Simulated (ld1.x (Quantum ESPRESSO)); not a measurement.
# einsteinium (Es): excitation energies, all-electron against TM

| Item | Value |
| --- | --- |
| Element | einsteinium |
| Generator | ld1.x (Quantum ESPRESSO) 7.5 |
| Type | norm-conserving Troullier–Martins (Kleinman–Bylander form) |
| Functional | PBE |
| Relativity | fully relativistic |
| Frozen core | [Xe] 4f14 5d10 |
| Valence charge | 21 |
| Reference configuration | 5f10 6s2 6p6 6d0 7s0 7p0 (charge +3) |
| Partial waves | 6p (bound): rc 2.15 bohr; 6d (bound, empty): rc 2.05 bohr; 5f (bound): rc 1.40 bohr; 6s (bound): rc 1.90 bohr |
| Local potential | the s channel |
| Core correction | none |

Open shells are filled in proportion to 2j + 1 (rel_dist='average').

Energies are relative to the spin-unpolarised reference configuration 5f10 6s2 6p6 6d0 7s0 7p0; without spin polarisation the order of configurations can differ from experiment. The frozen-core shift is the all-electron ΔE with the core orbitals held at their reference shape minus the fully relaxed ΔE.

```tsv
valence configuration	charge	ΔE all-electron (eV)	error AE − PS (meV)	frozen-core shift (meV)
5f11 6s2 6p6 6d0 7s1 7p0	+1	-38.517	+928	+23
5f11 6s2 6p6 6d0 7s0 7p0	+2	-26.022	+27	+26
5f9 6s2 6p6 6d0 7s0 7p0	+4	41.569	+30	+52
5f10 6s2 6p6 6d0 7s2 7p0	+1	-34.869	+2525	+0.1
5f11 6s2 6p6 6d0 7s1.5 7p0	+0.5	-42.542	+1195	+21
5f11 6s2 6p6 6d1 7s0 7p0	+1	-35.358	+58	+18
```

**Question.** What are ΔE and the potential's error for 5f11 6s2 6p6 6d0 7s2 7p0?

**Answer.** ΔE = -45.204 eV all-electron; the error (AE − PS) is +1364 meV.

Levels in the configuration 5f11 6s2 6p6 6d0 7s2 7p0:

```json
{"level": "5f j=5/2", "all-electron (eV)": "-5.395", "pseudo (eV)": "-4.489"}
{"level": "5f j=7/2", "all-electron (eV)": "-3.616", "pseudo (eV)": "-2.725"}
{"level": "6s j=1/2", "all-electron (eV)": "-57.821", "pseudo (eV)": "-56.881"}
{"level": "6p j=1/2", "all-electron (eV)": "-35.221", "pseudo (eV)": "-34.332"}
{"level": "6p j=3/2", "all-electron (eV)": "-21.474", "pseudo (eV)": "-20.711"}
{"level": "7s j=1/2", "all-electron (eV)": "-4.027", "pseudo (eV)": "-4.276"}
```

A Bessel basis up to 400 Ry misses an occupied level by 1.22 Ry, so cutoffs and ghosts were not judged.

The calculation behind this needed 9.5 s (wall time) on one thread (processor not recorded).
